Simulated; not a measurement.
A set of 12 reactions (ligand exchange), with CCSD(T)/CBS values in kJ/mol:

```json
{"reaction": "`[SiH3]C[SiH2]Br` + `NC(=O)S` → `O=C(S)N[SiH3]` + `C[SiH2]Br`", "ΔE": "-51.8"}
{"reaction": "`F[SiH2][SnH]1[CH2][S]1` + `C[SiH2]O` → `C[SiH2]O[SiH2]F` + `[CH2]1[S][SnH2]1`", "ΔE": "-102.3"}
{"reaction": "`Cl[SiH2][SbH2]` + `[SiH3]S` → `[SiH3]S[SiH2]Cl` + `[SbH3]`", "ΔE": "-34.9"}
{"reaction": "`BN1[SiH2]C1F` + `O[SiH2]S[SiH3]` → `BO[SiH2]S[SiH3]` + `FC1N[SiH2]1`", "ΔE": "-2.1"}
{"reaction": "`B[SiH](C)C` + `[NH2][AlH2]` → `C[SiH](C)[NH][AlH2]` + BH₃", "ΔE": "-84.6"}
{"reaction": "`FC[SiH2][NH][AlH2]` + `C1N[SiH2]1` → `[AlH2][N]1C[SiH2]1` + `N[SiH2]CF`", "ΔE": "16.4"}
{"reaction": "`CO[SiH](C)Cl` + HI → `CO[SiH](Cl)I` + CH₄", "ΔE": "-81.7"}
{"reaction": "`C=NB[SiH3]` + `S[CH2][GeH3]` → `[SiH3]S[CH2][GeH3]` + `BN=C`", "ΔE": "-62.0"}
{"reaction": "`[BH2][AlH][BH]O` + `N[SiH](F)F` → `BN[SiH](F)F` + `O[BH][AlH2]`", "ΔE": "-160.0"}
{"reaction": "`[GeH3][SiH]1CO1` + HI → `I[SiH]1CO1` + GeH₄", "ΔE": "-74.1"}
{"reaction": "`B[CH]([GaH2])CO` + `N=C=O` → `BN=C=O` + `OC[CH2][GaH2]`", "ΔE": "-47.2"}
{"reaction": "`[SiH3][O][GeH2][SiH3]` + `[SiH3][GaH][SH]` → `[SiH3][S][GaH][SiH3]` + `[SiH3][O][GeH3]`", "ΔE": "-45.8"}
```

Gas-phase electronic energies from the program, PBE0-D4/def2-TZVP geometries. CBS: MP2 limit from def2 TZ/QZ plus the TZ coupled-cluster correction, frozen cores. This one scheme is used for every species. Functionals use def2-TZVPP. B3LYP here is the variant with VWN-RPA as its local correlation; programs differ in this. def2 core potentials past Kr. For Br, Ga, Ge, I, Sb, Sn outer-core shells are correlated without core-valence functions, which leaves a few kJ/mol of doubt a bond. Scalar relativity is left out up to krypton. One conformer a species, not always the lowest. Close contacts that the SMILES don't draw, and that count in the energies: Al···F 2.01 Å in `FC[SiH2][NH][AlH2]`; O···Ga 2.13 Å in `B[CH]([GaH2])CO`; Ga···O 2.21 Å in `OC[CH2][GaH2]`.

Give the mean, mean absolute and largest difference (level minus CCSD(T)/CBS, kJ/mol) for: PBE0-D4, B3LYP-D4, ωB97X-V, B2PLYP, PBE, r2SCAN, B3LYP, SCS-MP2/def2-TZVPP, CCSD(T)/def2-TZVPP, HF/def2-QZVPP, MP2/def2-QZVPP, SCS-MP2/def2-QZVPP, HF/CBS(def2), MP2/CBS(def2). (An estimate is asked.)

The calculation gave: 
```
             level   mean  mean absolute  largest
           PBE0-D4    4.2            5.2     11.7
          B3LYP-D4   -0.5            3.3     -9.4
           ωB97X-V    0.1            3.0      6.5
            B2PLYP   -1.5            3.2    -10.0
               PBE    8.4           10.3     23.7
            r2SCAN    2.3            3.0      8.1
             B3LYP    0.9            5.8    -15.9
SCS-MP2/def2-TZVPP   -4.4            5.2     -9.2
CCSD(T)/def2-TZVPP    0.8            3.0      8.8
     HF/def2-QZVPP  -10.5           11.3    -34.9
    MP2/def2-QZVPP   -4.7            5.0     -9.3
SCS-MP2/def2-QZVPP   -5.1            5.2     -8.6
      HF/CBS(def2)  -10.6           11.4    -35.3
     MP2/CBS(def2)   -4.8            5.5    -11.2
```

The largest T1 diagnostic in the set is 0.018, for `N=C=O` (customary mark 0.02).

CCSD(T)/CBS is a level of theory with its own doubt, and the functionals carry their triple-zeta basis error, so these figures describe this set and don't rank the functionals.

Wall times of runs on species here (2 to 15 atoms): PBE0-D4/def2-TZVPP single point (47 runs), 0.25 to 7 s each on 2 to 4 threads, plus one NVIDIA H100 GPU for one of the runs; B3LYP-D4/def2-TZVPP single point (47 runs), 0.4 to 10 s each on 2 to 4 threads, plus one NVIDIA H100 GPU for one of the runs; CCSD(T)/def2-QZVPP single point (9 runs), 2.6 to 77 s each on 2 threads, plus one NVIDIA H100 GPU for 2 of the runs; MP2/def2-QZVPP single point (38 runs), 3.4 to 42 s each on 2 to 4 threads, plus one NVIDIA H100 GPU for one of the runs; CCSD(T)/def2-TZVPP single point (47 runs), 0.55 s to 10 min each on 2 to 4 threads, plus one NVIDIA H100 GPU for 2 of the runs; PBE0-D4/def2-TZVP vibrational analysis (35 runs), 1.7 s to 4.9 min each on 2 to 4 threads. They ran on various AMD EPYC, Arm Neoverse and Intel Xeon processors (where recorded). Some hosts and some GPUs were shared, and the program was a development build.
